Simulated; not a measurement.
Reaction (formal loss of a carbene): `BCC(Cl)Cl` → `Cl[C]Cl` + `BC`

Gas-phase electronic energies from the program, PBE0-D4/def2-TZVP geometries. CBS: MP2 limit from def2 TZ/QZ plus the TZ coupled-cluster correction, frozen cores. This one scheme is used for every species. Functionals use def2-TZVPP. B3LYP here is the variant with VWN-RPA as its local correlation; programs differ in this. Each species was taken in one conformer, which may not be the lowest.

CCSD(T)/CBS gives +3.22 eV.

Q: Another level gave +3.35 eV. Which?
A. PBE-D4/def2-TZVPP
B. ωB97M-V/def2-TZVPP
C. B3LYP/def2-TZVPP
D. SCS-MP2/def2-TZVPP

A: D. SCS-MP2/def2-TZVPP 3.35, PBE-D4 3.09, B3LYP 2.91, ωB97M-V 3.21 eV.

Largest T1 diagnostic among the species: 0.020, so the coupled-cluster value is less sure than usual.

Leaving LDA and LC-ωPBE aside and taking each functional with its dispersion term where it has one, the values, not all of them listed here, spread over 0.60 eV, from BLYP-D4 to PBE-QIDH. LDA lies +0.63 eV from PBE without D4. In def2-TZVPP, CCSD(T) changes the Hartree–Fock value by +0.21 eV (the triples alone add −0.03 eV) and MP2 changes it by +0.52 eV.

CCSD(T)/CBS has its own doubt, a few kJ/mol and more with outer-core shells, so smaller differences from it don't rank the levels.

Wall-clock times of runs on species here (3 to 10 atoms): PBE0-D4/def2-TZVPP single point (3 runs), 1 to 3.3 s each; PBE0-D4/def2-TZVP vibrational analysis (3 runs), 6 s to 2.4 min each. They ran on 2 to 4 threads of Arm Neoverse V1 (where recorded). Some hosts were shared, and the program was a development build.
